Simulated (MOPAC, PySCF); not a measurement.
[Mo(CH3)6], neutral singlet in the gas phase. 

Z-matrix (Å, degrees):
```
Mo
C 1 2.1220
H 2 1.1068 1 118.67
H 2 1.1110 3 109.38 1 -127.29
H 2 1.1168 3 108.92 4 -118.12
C 1 2.1222 2 97.21 3 76.58
H 6 1.1068 1 118.64 2 174.79
H 6 1.1110 7 109.37 1 -127.28
H 6 1.1168 7 108.92 8 -118.12
C 1 2.1222 2 97.17 3 174.68
H 10 1.1068 1 118.68 2 76.58
H 10 1.1110 11 109.37 1 -127.25
H 10 1.1168 11 108.92 12 -118.12
C 1 2.1959 2 135.13 3 -0.38
H 14 1.1049 1 117.11 2 -86.18
H 14 1.1103 15 109.33 1 -125.13
H 14 1.1130 15 109.03 16 -118.55
C 1 2.1960 2 127.49 3 -107.89
H 18 1.1049 1 117.09 2 99.94
H 18 1.1103 19 109.33 15 -98.72
H 18 1.1130 19 109.03 20 -118.55
C 1 2.1962 2 75.70 3 -50.46
H 22 1.1048 1 117.10 2 -172.01
H 22 1.1103 23 109.33 15 -161.16
H 22 1.1131 23 109.03 24 -118.55
```
Charge 0, multiplicity 1.

All levels are single points at this geometry (BP86-D3(BJ)/def2-SVP); Pople sets use spherical d functions. Orbital energies aren't observables, and empty levels follow the basis.

PBE/6-31G* (LANL2DZ on Mo) in PySCF gives HOMO (eV) = -5.60.

Task: Estimate the HOMO (eV) from each of these levels: PBE-D3(BJ)/def2-TZVP in PySCF; TPSSh-D3(BJ)/def2-TZVP in PySCF; M06-2X/6-31G* (LANL2DZ on Mo) in PySCF; HF/6-31G* (LANL2DZ on Mo) in PySCF; PM6 in MOPAC.

Result: 
| level | HOMO (eV) |
|---|---|
| PBE-D3(BJ)/def2-TZVP in PySCF | -5.85 |
| TPSSh-D3(BJ)/def2-TZVP in PySCF | -6.35 |
| M06-2X/6-31G* (LANL2DZ on Mo) in PySCF | -7.93 |
| HF/6-31G* (LANL2DZ on Mo) in PySCF | -9.43 |
| PM6 in MOPAC | -8.73 |
